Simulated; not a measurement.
The nobelium ion No37+, configuration [Kr] 4d10 4f14 5s2 5p3.

Calculated with a radial shooting solver on a logarithmic mesh with Libxc functionals: scalar-relativistic Kohn-Sham, PBE, spin-unpolarised, spherical densities, point nucleus.

Energy parts (hartree):
total: -35927.1921
kinetic: 44874.0920
electron-nucleus: -90267.4798
Hartree: 9987.1410
exchange-correlation: -520.9454

Orbitals (lengths in bohr, moments of r in powers of bohr; r(max) is where P^2 peaks):
orbital	occ.	eigenvalue (hartree)	r(max)	<r>
1s	2	-5576.076	0.006595	0.01157
2s	2	-1123.214	0.04071	0.04855
2p	6	-900.4653	0.03612	0.04690
3s	2	-325.4529	0.1162	0.1256
3p	6	-265.0439	0.1220	0.1326
3d	10	-221.6828	0.1002	0.1213
4s	2	-118.8379	0.2567	0.2675
4p	6	-98.98016	0.2795	0.2921
4d	10	-82.29887	0.2809	0.2995
4f	14	-65.87345	0.2375	0.2847
5s	2	-57.29594	0.5027	0.5070
5p	3	-49.89164	0.5533	0.5555

The highest occupied level is 5p at -1357.6 eV. Summed over all electrons, <r^2> = 5.035 bohr^2, which gives a Langevin (diamagnetic) susceptibility term of -3.99 x 10^-6 cm^3/mol.

Run time: the run behind this took 0.15 s of wall time on one thread (processor not recorded).
